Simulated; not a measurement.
Cd II, configuration [Kr] 4d10 5s0.75 4f0.25 (fractional occupations, a model configuration). All-electron calculation, scalar-relativistic Kohn-Sham, LDA (Slater exchange, Perdew-Zunger correlation), spin-polarised, spherical densities, finite nucleus; open shells are filled with parallel spins first (spin-orbit coupling, left out, can overturn this in heavy ions); Fermi nuclear charge, rms radius 4.6087 fm. Program: a radial shooting solver on a logarithmic mesh with Libxc functionals.

Unscreened Slater integrals over Kohn-Sham orbitals (cm^-1). They are taken over the spin-up orbitals.

\begin{tabular}{lr}
integral & value \\ \hline
F0(4f,4f) & 16785 \\
F2(4f,4f) & 9518.7 \\
F4(4f,4f) & 6411.0 \\
F6(4f,4f) & 4765.1 \\
F0(4f,5s) & 20802 \\
G3(4f,5s) & 269.18 \\
F0(4f,4d) & 20827 \\
F2(4f,4d) & 583.01 \\
F4(4f,4d) & 71.844 \\
G1(4f,4d) & 45.831 \\
G3(4f,4d) & 25.138 \\
G5(4f,4d) & 16.934 \\
F0(4f,4p) & 20829 \\
F2(4f,4p) & 319.65 \\
G2(4f,4p) & 7.7232 \\
G4(4f,4p) & 4.9147 \\
F0(5s,5s) & 76930 \\
F0(5s,4d) & 93828 \\
G2(5s,4d) & 15306 \\
F0(5s,4p) & 97080 \\
G1(5s,4p) & 5922.7 \\
F0(4d,4d) & 156910 \\
F2(4d,4d) & 77163 \\
F4(4d,4d) & 50178 \\
F0(4d,4p) & 176900 \\
F2(4d,4p) & 86380 \\
G1(4d,4p) & 108730 \\
G3(4d,4p) & 66250 \\
F0(4p,4p) & 205760 \\
F2(4p,4p) & 107460 \\
\end{tabular}

Derived for the open shells (J is the average intra-shell exchange parameter used in DFT+U). 4f: F4/F2 = 0.674, F6/F2 = 0.501, J = (286 F2 + 195 F4 + 250 F6)/6435 = 802.5 cm^-1.

The run behind this took 0.23 s of wall time on one thread (processor not recorded).
